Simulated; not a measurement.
The same path of AlH$_{6}$NO$_{3}$ (11 atoms, charge 0, multiplicity 1) was run twice with different band settings. Lost on the way: H5–N6. Made: O2–H5.

The calculation used an electronic-structure code, RKS B3LYP-D4/def2-SVP.

Relaxed end points:

```xyz
11
Properties=species:S:1:pos:R:3
Al 0.124 -0.500 0.008
O 1.213 -0.493 -1.341
O 0.808 -0.605 1.597
O -1.452 -1.183 -0.228
H 0.124 1.926 -0.770
N -0.378 1.458 -0.013
H 1.168 -1.165 -2.026
H 1.680 -0.983 1.742
H -1.773 -1.903 0.320
H -1.384 1.554 -0.167
H -0.131 1.895 0.877
```

```xyz
11
Properties=species:S:1:pos:R:3
Al -0.037 -0.351 0.318
O 1.009 -0.111 -1.366
O 0.946 -1.020 1.553
O -1.239 -1.361 -0.397
H 0.641 0.814 -1.372
N -0.395 1.450 0.190
H 0.539 -0.614 -2.052
H 1.403 -0.535 2.243
H -1.566 -2.156 0.032
H -1.363 1.742 0.071
H 0.062 2.141 0.780
```

Common settings: spring 5.0 eV/Å²; optimiser quadratic models (default); start path through a guess of the saddle point; force threshold 0.05 eV/Å; iteration limit 60; end points relaxed.

| run | movable images | climbing image |
| --- | --- | --- |
| 1 | 5 | yes |
| 2 | 2 | no |

Problem. What does each run give, and how far can it be trusted?

Solution. Run 1: converged after 16 iterations, highest image 0.954 eV above the first end. A vibrational analysis at the climbing image gives one clearly imaginary mode, 700i cm⁻¹: a first-order saddle point.
Run 2: converged after 18 iterations, highest image 0.909 eV above the first end. No image climbed, so the highest image needn't sit at the top of the path. So few images can step over the top or miss a turn of the path.
The orbitals stay closed-shell, which can raise the energy where a bond breaks towards radicals; this wasn't checked here.

Wall times: B3LYP-D4/def2-SVP relaxation (2 runs, 11 atoms), 22 to 41 s each; B3LYP-D4/def2-SVP vibrational analysis, 96 s; B3LYP-D4/def2-SVP path search (2 runs, 11 atoms), 80 s to 2.8 min each. They ran on 2 threads of Arm Neoverse V2. Launch command: `dft run input.yaml --threads 2 --pin off --max-ram 3072MiB --backend cpu --events-out ev --progress --plain --runs-dir out`. Each time covers all that its run computed. The hosts were shared, and the program was a development build.
